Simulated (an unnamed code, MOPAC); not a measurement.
Family: triangulenes with a heteroatom at the centre. Gas-phase values, no solvent. Each species was relaxed from one start; no search for lower structures was made at this level. Strings in code marks are SMILES.

Quantity: adiabatic spin-state energy, in kcal/mol. Semi-empirical values (MOPAC) are differences of heats of formation.

Level 1: PBE-D3(BJ)/def2-SVP // B3LYP-D3(BJ)/def2-SVP (unnamed code)
Level 2: PM7 // B3LYP-D3(BJ)/def2-SVP (MOPAC)

```tsv
species	level 2
aza-[2]triangulene (central N), multiplicity 3 `C1=CC2=CC=CC3=CC=CC(=C1)N23`: multiplicity 3 minus multiplicity 1	28.1
bora-[2]triangulene (central B), multiplicity 3 `C1=CC2=CC=CC3=CC=CC(=C1)B23`: multiplicity 3 minus multiplicity 1	20.2
```

Problem. What does level 1 give for each?

Solution. 
- aza-[2]triangulene (central N), multiplicity 3 `C1=CC2=CC=CC3=CC=CC(=C1)N23`: multiplicity 3 minus multiplicity 1: 23.8
- bora-[2]triangulene (central B), multiplicity 3 `C1=CC2=CC=CC3=CC=CC(=C1)B23`: multiplicity 3 minus multiplicity 1: 18.3
